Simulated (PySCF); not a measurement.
PySCF job for Ca(F)2 cation (CaF2), SMILES [Ca]([F])[F] (connectivity only; charge and spin as stated), charge +1, multiplicity 2, PBE/def2-TZVPD. Geometry: TPSSh-D3(BJ)/def2-TZVP. The multiplicity is an assumed one; other spin states were not compared. The isomer is the one that the SMILES or the coordinates give; other isomers of the formula were not compared.

```python
import numpy as np
from pyscf import gto, scf, dft, lo
from pyscf.data import radii
from pyscf.prop.polarizability import uks as pol

mol = gto.M(
    atom='''
    Ca   -0.00000000   -0.00000000    0.84926266
    F    -0.00000000   -1.00099089   -0.94362518
    F     0.00000000    1.00099089   -0.94362517
    ''',
    basis='def2-TZVPD',
    charge=1,
    spin=1,
    max_memory=1600,
    verbose=4,
)
mf = dft.UKS(mol, xc='pbe').density_fit(auxbasis='def2-universal-jkfit')
mf.grids.level = 3
mf.conv_tol = 1e-10
mf.max_cycle = 100
mf.kernel()
fine, coarse = mf.grids, dft.Grids(mol).set(level=1).build(with_non0tab=True)
for _ in range(3):  # follow internal instabilities
    mf.grids = coarse
    mo, _, stable, _ = mf.stability(return_status=True, nroots=4)
    mf.grids = fine
    if stable:
        break
    mf.kernel(mf.make_rdm1(mo, mf.mo_occ))
mf.analyze()

dm = mf.make_rdm1()
dma, dmb = (dm[0], dm[1]) if dm.ndim == 3 else (dm / 2, dm / 2)
S, Zs, sl = mol.intor('int1e_ovlp'), mol.atom_charges(), mol.aoslice_by_atom()[:, 2:]
def atom_sum(d, blocks=sl):
    return np.array([d[p0:p1].sum() for p0, p1 in blocks])
pop = {'Mulliken': (atom_sum(np.diag(dma @ S)), atom_sum(np.diag(dmb @ S)))}
for name, c in (('lowdin', lo.orth_ao(mol, 'lowdin', pre_orth_ao=None)), ('meta_lowdin', lo.orth_ao(mol, 'meta_lowdin'))):
    c = S @ c
    pop[name] = (atom_sum(np.diag(c.T @ dma @ c)), atom_sum(np.diag(c.T @ dmb @ c)))

for name, (a, b) in pop.items():
    print(name, 'charges', (Zs - a - b).round(4), 'spin', (a - b).round(4))
PS, RS = (dma + dmb) @ S, (dma - dmb) @ S
mayer = np.array([[(PS[a:b, c:d] * PS[c:d, a:b].T + RS[a:b, c:d] * RS[c:d, a:b].T).sum() for c, d in sl] for a, b in sl])
c = S @ lo.orth_ao(mol, 'lowdin', pre_orth_ao=None)
wa, wb = c.T @ dma @ c, c.T @ dmb @ c
wiberg = np.array([[2 * (wa[a:b, e:f]**2 + wb[a:b, e:f]**2).sum() for e, f in sl] for a, b in sl])
for i in range(mol.natm):
    for j in range(i):
        if max(mayer[i, j], wiberg[i, j]) > 0.1:
            print(f'bond order {mol.atom_symbol(j)}{j + 1}-{mol.atom_symbol(i)}{i + 1}: Mayer {mayer[i, j]:.3f}, Wiberg (Lowdin) {wiberg[i, j]:.3f}')
# multipoles about the centre of nuclear charge
Zn = np.array([gto.charge(mol.atom_pure_symbol(i)) for i in range(mol.natm)])
O = Zn @ mol.atom_coords() / Zn.sum()
R = mol.atom_coords() - O
with mol.with_common_orig(O):
    r, rr = mol.intor('int1e_r'), mol.intor('int1e_rr').reshape(3, 3, mol.nao, mol.nao)
dip = (Zs @ R - np.einsum('xij,ij->x', r, dma + dmb)) * 2.541746473
q2 = np.einsum('a,ax,ay->xy', Zs, R, R) - np.einsum('xyij,ij->xy', rr, dma + dmb)
quad = (1.5 * q2 - 0.5 * np.trace(q2) * np.eye(3)) * 1.3450342
print('dipole / D', dip.round(4), 'traceless quadrupole (Buckingham) / D A', quad.round(4))
# charges fitted to the electrostatic potential on shells of 1.4 to 2.0 van der Waals radii
rv = radii.VDW[Zn]
leb = dft.LebedevGrid.MakeAngularGrid(50)[:, :3]
pts = np.vstack([p for s in (1.4, 1.6, 1.8, 2.0) for i in range(mol.natm) for p in [mol.atom_coord(i) + s * rv[i] * leb]
                 for p in [p[(np.linalg.norm(p[:, None] - mol.atom_coords(), axis=2) >= s * rv - 1e-6).all(1)]]])
A = 1 / np.linalg.norm(pts[:, None] - mol.atom_coords(), axis=2)
V = A @ Zs - np.hstack([np.einsum('gij,ij->g', mol.intor('int1e_grids', grids=p), dma + dmb) for p in np.array_split(pts, 40)])
n = mol.natm
esp = np.linalg.solve(np.block([[A.T @ A, np.ones((n, 1))], [np.ones((1, n)), np.zeros((1, 1))]]), np.r_[A.T @ V, mol.charge])[:n]
print('ESP charges', esp.round(4))
p = pol.Polarizability(mf)
p.max_cycle_cphf = 60
try:
    alpha = p.polarizability()
except RuntimeError as err:
    print('polarisability failed:', err)
```

Output:

```
[...]
MO #94  energy= 6.51851680891765   | 6.5486720905946    occ= 0 | 0
MO #95  energy= 6.52140479293641   | 6.55054766208569   occ= 0 | 0
MO #96  energy= 6.52382119219109   | 6.55420290763703   occ= 0 | 0
MO #97  energy= 6.52841210282438   | 6.5557058282094    occ= 0 | 0
MO #98  energy= 6.53525049613092   | 6.55797908314665   occ= 0 | 0
MO #99  energy= 6.53644832651239   | 6.56102044832247   occ= 0 | 0
MO #100 energy= 6.54519379109268   | 6.5773227971057    occ= 0 | 0
MO #101 energy= 6.55323988082388   | 6.58698511025804   occ= 0 | 0
MO #102 energy= 6.58619582175005   | 6.59617631433395   occ= 0 | 0
MO #103 energy= 6.62244998909881   | 6.64996578525981   occ= 0 | 0
MO #104 energy= 6.62490992766298   | 6.67737756330178   occ= 0 | 0
MO #105 energy= 7.98524957213071   | 8.06521980923971   occ= 0 | 0
MO #106 energy= 8.04456449026778   | 8.10032841325034   occ= 0 | 0
MO #107 energy= 8.08205549617856   | 8.11767021208441   occ= 0 | 0
MO #108 energy= 8.09316314768426   | 8.12456350976789   occ= 0 | 0
MO #109 energy= 8.09326029878586   | 8.12555061095127   occ= 0 | 0
MO #110 energy= 8.11066416042225   | 8.1431905309046    occ= 0 | 0
MO #111 energy= 8.12823903843647   | 8.15714703764926   occ= 0 | 0
MO #112 energy= 8.12830698132518   | 8.1685114173492    occ= 0 | 0
MO #113 energy= 8.20451473317139   | 8.23579129744069   occ= 0 | 0
MO #114 energy= 8.30288934713167   | 8.38142298852589   occ= 0 | 0
MO #115 energy= 56.2664012366979   | 56.2838110891849   occ= 0 | 0
MO #116 energy= 56.3936819397239   | 56.4111311332022   occ= 0 | 0

To work with the spin densities directly, `use mulliken_meta_spin()` only printing them here.

 ** Mulliken spin pop alpha/beta on meta-lowdin orthogonal AOs **
 ** Mulliken Spin Density (per AO)  **
spin_pop of  0 Ca 1s       -0.00000
spin_pop of  0 Ca 2s       -0.00000
spin_pop of  0 Ca 3s        0.00000
spin_pop of  0 Ca 4s       -0.00279
spin_pop of  0 Ca 5s       -0.00014
spin_pop of  0 Ca 6s       -0.00002
spin_pop of  0 Ca 2px       0.00000
spin_pop of  0 Ca 2py       0.00000
spin_pop of  0 Ca 2pz       0.00000
spin_pop of  0 Ca 3px       0.00000
spin_pop of  0 Ca 3py       0.00001
spin_pop of  0 Ca 3pz       0.00002
spin_pop of  0 Ca 4px      -0.00007
spin_pop of  0 Ca 4py       0.00010
spin_pop of  0 Ca 4pz      -0.00005
spin_pop of  0 Ca 5px      -0.00003
spin_pop of  0 Ca 5py       0.00005
spin_pop of  0 Ca 5pz      -0.00001
spin_pop of  0 Ca 6px      -0.00001
spin_pop of  0 Ca 6py       0.00007
spin_pop of  0 Ca 6pz       0.00001
spin_pop of  0 Ca 3dxy     -0.00101
spin_pop of  0 Ca 3dyz     -0.00306
spin_pop of  0 Ca 3dz^2    -0.00483
spin_pop of  0 Ca 3dxz     -0.00150
spin_pop of  0 Ca 3dx2-y2   -0.00118
spin_pop of  0 Ca 4dxy     -0.00035
spin_pop of  0 Ca 4dyz     -0.00025
spin_pop of  0 Ca 4dz^2    -0.00045
spin_pop of  0 Ca 4dxz     -0.00036
spin_pop of  0 Ca 4dx2-y2   -0.00032
spin_pop of  0 Ca 5dxy     -0.00002
spin_pop of  0 Ca 5dyz     -0.00017
spin_pop of  0 Ca 5dz^2    -0.00019
spin_pop of  0 Ca 5dxz     -0.00003
spin_pop of  0 Ca 5dx2-y2   -0.00003
spin_pop of  1 F 1s       -0.00000
spin_pop of  1 F 2s        0.00286
spin_pop of  1 F 3s       -0.00014
spin_pop of  1 F 4s        0.00001
spin_pop of  1 F 5s       -0.00006
spin_pop of  1 F 6s       -0.00006
spin_pop of  1 F 2px       0.00264
spin_pop of  1 F 2py       0.49007
spin_pop of  1 F 2pz       0.01518
spin_pop of  1 F 3px      -0.00062
spin_pop of  1 F 3py      -0.00041
spin_pop of  1 F 3pz      -0.00033
spin_pop of  1 F 4px      -0.00000
spin_pop of  1 F 4py      -0.00010
spin_pop of  1 F 4pz      -0.00005
spin_pop of  1 F 5px      -0.00005
spin_pop of  1 F 5py      -0.00014
spin_pop of  1 F 5pz      -0.00011
spin_pop of  1 F 3dxy     -0.00001
spin_pop of  1 F 3dyz      0.00013
spin_pop of  1 F 3dz^2    -0.00010
spin_pop of  1 F 3dxz     -0.00005
spin_pop of  1 F 3dx2-y2    0.00001
spin_pop of  1 F 4dxy     -0.00005
spin_pop of  1 F 4dyz      0.00002
spin_pop of  1 F 4dz^2    -0.00007
spin_pop of  1 F 4dxz     -0.00007
spin_pop of  1 F 4dx2-y2   -0.00004
spin_pop of  1 F 5dxy     -0.00005
spin_pop of  1 F 5dyz     -0.00001
spin_pop of  1 F 5dz^2    -0.00004
spin_pop of  1 F 5dxz     -0.00007
spin_pop of  1 F 5dx2-y2   -0.00001
spin_pop of  1 F 4f-3      0.00001
spin_pop of  1 F 4f-2     -0.00000
spin_pop of  1 F 4f-1     -0.00000
spin_pop of  1 F 4f+0     -0.00001
spin_pop of  1 F 4f+1     -0.00000
spin_pop of  1 F 4f+2      0.00001
spin_pop of  1 F 4f+3      0.00001
spin_pop of  2 F 1s       -0.00000
spin_pop of  2 F 2s        0.00286
spin_pop of  2 F 3s       -0.00014
spin_pop of  2 F 4s        0.00001
spin_pop of  2 F 5s       -0.00006
spin_pop of  2 F 6s       -0.00006
spin_pop of  2 F 2px       0.00264
spin_pop of  2 F 2py       0.49007
spin_pop of  2 F 2pz       0.01518
spin_pop of  2 F 3px      -0.00062
spin_pop of  2 F 3py      -0.00041
spin_pop of  2 F 3pz      -0.00033
spin_pop of  2 F 4px      -0.00000
spin_pop of  2 F 4py      -0.00010
spin_pop of  2 F 4pz      -0.00005
spin_pop of  2 F 5px      -0.00005
spin_pop of  2 F 5py      -0.00014
spin_pop of  2 F 5pz      -0.00011
spin_pop of  2 F 3dxy     -0.00001
spin_pop of  2 F 3dyz      0.00013
spin_pop of  2 F 3dz^2    -0.00010
spin_pop of  2 F 3dxz     -0.00005
spin_pop of  2 F 3dx2-y2    0.00001
spin_pop of  2 F 4dxy     -0.00005
spin_pop of  2 F 4dyz      0.00002
spin_pop of  2 F 4dz^2    -0.00007
spin_pop of  2 F 4dxz     -0.00007
spin_pop of  2 F 4dx2-y2   -0.00004
spin_pop of  2 F 5dxy     -0.00005
spin_pop of  2 F 5dyz     -0.00001
spin_pop of  2 F 5dz^2    -0.00004
spin_pop of  2 F 5dxz     -0.00007
spin_pop of  2 F 5dx2-y2   -0.00001
spin_pop of  2 F 4f-3      0.00001
spin_pop of  2 F 4f-2     -0.00000
spin_pop of  2 F 4f-1     -0.00000
spin_pop of  2 F 4f+0     -0.00001
spin_pop of  2 F 4f+1     -0.00000
spin_pop of  2 F 4f+2      0.00001
spin_pop of  2 F 4f+3      0.00001
 ** Mulliken Spin Density (per atom)  **
spin density of  0 Ca =     -0.01661
spin density of  1 F =      0.50830
spin density of  2 F =      0.50830
 ** Mulliken pop alpha/beta on meta-lowdin orthogonal AOs **
 ** Mulliken pop       alpha | beta **
pop of  0 Ca 1s        1.00000 | 1.00000
pop of  0 Ca 2s        0.99989 | 0.99989
pop of  0 Ca 3s        0.99982 | 0.99982
pop of  0 Ca 4s        0.03786 | 0.04065
pop of  0 Ca 5s        0.00055 | 0.00069
pop of  0 Ca 6s        0.00030 | 0.00032
pop of  0 Ca 2px       0.99998 | 0.99998
pop of  0 Ca 2py       0.99998 | 0.99998
pop of  0 Ca 2pz       0.99997 | 0.99997
pop of  0 Ca 3px       0.99983 | 0.99983
pop of  0 Ca 3py       0.99969 | 0.99968
pop of  0 Ca 3pz       0.99938 | 0.99937
pop of  0 Ca 4px       0.00010 | 0.00017
pop of  0 Ca 4py       0.00013 | 0.00003
pop of  0 Ca 4pz       0.00031 | 0.00036
pop of  0 Ca 5px       0.00026 | 0.00028
pop of  0 Ca 5py       0.00017 | 0.00012
pop of  0 Ca 5pz       0.00007 | 0.00009
pop of  0 Ca 6px       0.00002 | 0.00002
pop of  0 Ca 6py       0.00011 | 0.00004
pop of  0 Ca 6pz       0.00020 | 0.00019
pop of  0 Ca 3dxy      0.00485 | 0.00586
pop of  0 Ca 3dyz      0.02997 | 0.03304
pop of  0 Ca 3dz^2     0.01415 | 0.01897
pop of  0 Ca 3dxz      0.00905 | 0.01055
pop of  0 Ca 3dx2-y2    0.00402 | 0.00520
pop of  0 Ca 4dxy      0.00101 | 0.00136
pop of  0 Ca 4dyz      0.00167 | 0.00192
pop of  0 Ca 4dz^2     0.00055 | 0.00100
pop of  0 Ca 4dxz      0.00102 | 0.00138
pop of  0 Ca 4dx2-y2    0.00046 | 0.00077
pop of  0 Ca 5dxy      0.00024 | 0.00026
pop of  0 Ca 5dyz      0.00124 | 0.00141
pop of  0 Ca 5dz^2     0.00070 | 0.00089
pop of  0 Ca 5dxz      0.00062 | 0.00065
pop of  0 Ca 5dx2-y2    0.00022 | 0.00025
pop of  1 F 1s        0.99997 | 0.99998
pop of  1 F 2s        0.98609 | 0.98323
pop of  1 F 3s        0.00081 | 0.00095
pop of  1 F 4s        0.00006 | 0.00006
pop of  1 F 5s        0.00019 | 0.00025
pop of  1 F 6s        0.00023 | 0.00029
pop of  1 F 2px       0.98765 | 0.98501
pop of  1 F 2py       0.99187 | 0.50180
pop of  1 F 2pz       0.96936 | 0.95418
pop of  1 F 3px       0.00094 | 0.00156
pop of  1 F 3py       0.00006 | 0.00047
pop of  1 F 3pz       0.00066 | 0.00099
pop of  1 F 4px       0.00001 | 0.00002
pop of  1 F 4py       0.00017 | 0.00026
pop of  1 F 4pz       0.00042 | 0.00047
pop of  1 F 5px       0.00039 | 0.00044
pop of  1 F 5py       0.00021 | 0.00035
pop of  1 F 5pz       0.00077 | 0.00088
pop of  1 F 3dxy      0.00018 | 0.00019
pop of  1 F 3dyz      0.00069 | 0.00056
pop of  1 F 3dz^2     0.00086 | 0.00096
pop of  1 F 3dxz      0.00069 | 0.00073
pop of  1 F 3dx2-y2    0.00023 | 0.00022
pop of  1 F 4dxy      0.00018 | 0.00023
pop of  1 F 4dyz      0.00043 | 0.00042
pop of  1 F 4dz^2     0.00058 | 0.00065
pop of  1 F 4dxz      0.00072 | 0.00078
pop of  1 F 4dx2-y2    0.00010 | 0.00014
pop of  1 F 5dxy      0.00018 | 0.00023
pop of  1 F 5dyz      0.00021 | 0.00022
pop of  1 F 5dz^2     0.00022 | 0.00026
pop of  1 F 5dxz      0.00057 | 0.00063
pop of  1 F 5dx2-y2    0.00009 | 0.00010
pop of  1 F 4f-3      0.00001 | 0.00000
pop of  1 F 4f-2      0.00000 | 0.00000
pop of  1 F 4f-1      0.00000 | 0.00001
pop of  1 F 4f+0      0.00000 | 0.00001
pop of  1 F 4f+1      0.00000 | 0.00000
pop of  1 F 4f+2      0.00001 | 0.00000
pop of  1 F 4f+3      0.00001 | 0.00000
pop of  2 F 1s        0.99997 | 0.99998
pop of  2 F 2s        0.98609 | 0.98323
pop of  2 F 3s        0.00081 | 0.00095
pop of  2 F 4s        0.00006 | 0.00006
pop of  2 F 5s        0.00019 | 0.00025
pop of  2 F 6s        0.00023 | 0.00029
pop of  2 F 2px       0.98765 | 0.98501
pop of  2 F 2py       0.99187 | 0.50180
pop of  2 F 2pz       0.96936 | 0.95418
pop of  2 F 3px       0.00094 | 0.00156
pop of  2 F 3py       0.00006 | 0.00047
pop of  2 F 3pz       0.00066 | 0.00099
pop of  2 F 4px       0.00001 | 0.00002
pop of  2 F 4py       0.00017 | 0.00026
pop of  2 F 4pz       0.00042 | 0.00047
pop of  2 F 5px       0.00039 | 0.00044
pop of  2 F 5py       0.00021 | 0.00035
pop of  2 F 5pz       0.00077 | 0.00088
pop of  2 F 3dxy      0.00018 | 0.00019
pop of  2 F 3dyz      0.00069 | 0.00056
pop of  2 F 3dz^2     0.00086 | 0.00096
pop of  2 F 3dxz      0.00069 | 0.00073
pop of  2 F 3dx2-y2    0.00023 | 0.00022
pop of  2 F 4dxy      0.00018 | 0.00023
pop of  2 F 4dyz      0.00043 | 0.00042
pop of  2 F 4dz^2     0.00058 | 0.00065
pop of  2 F 4dxz      0.00072 | 0.00078
pop of  2 F 4dx2-y2    0.00010 | 0.00014
pop of  2 F 5dxy      0.00018 | 0.00023
pop of  2 F 5dyz      0.00021 | 0.00022
pop of  2 F 5dz^2     0.00022 | 0.00026
pop of  2 F 5dxz      0.00057 | 0.00063
pop of  2 F 5dx2-y2    0.00009 | 0.00010
pop of  2 F 4f-3      0.00001 | 0.00000
pop of  2 F 4f-2      0.00000 | 0.00000
pop of  2 F 4f-1      0.00000 | 0.00001
pop of  2 F 4f+0      0.00000 | 0.00001
pop of  2 F 4f+1      0.00000 | 0.00000
pop of  2 F 4f+2      0.00001 | 0.00000
pop of  2 F 4f+3      0.00001 | 0.00000
In total            19.00000 | 18.00000
 [note: PySCF takes these on meta-Lowdin orbitals]
 ** Mulliken atomic charges   ( Nelec_alpha | Nelec_beta ) **
charge of  0Ca =      1.76663  (     9.10838      9.12499 )
charge of  1F =     -0.38332  (     4.94581      4.43751 )
charge of  2F =     -0.38331  (     4.94581      4.43750 )

WARN: System has nonzero charge 1; the dipole moment is origin-dependent.
Location of origin: [0. 0. 0.]

Dipole moment(X, Y, Z, Debye):  0.00000,  0.00001,  8.73902
Mulliken charges [ 1.6696 -0.3348 -0.3348] spin [-0.0209  0.5104  0.5105]
lowdin charges [ 1.6862 -0.3431 -0.3431] spin [-0.0174  0.5087  0.5087]
meta_lowdin charges [ 1.7666 -0.3833 -0.3833] spin [-0.0166  0.5083  0.5083]
bond order Ca1-F2: Mayer 0.316, Wiberg (Lowdin) 0.892
bond order Ca1-F3: Mayer 0.316, Wiberg (Lowdin) 0.892
bond order F2-F3: Mayer 0.403, Wiberg (Lowdin) 1.000
dipole / D [0.    0.    8.739] traceless quadrupole (Buckingham) / D A [[-1.4023 -0.     -0.    ]
 [-0.     -4.3446 -0.    ]
 [-0.     -0.      5.7469]]
ESP charges [ 1.5202 -0.2601 -0.2601]
Isotropic polarizability 21.5027396698
Polarizability anisotropy 14.3708705244
```

The calculation finished and met its thresholds.
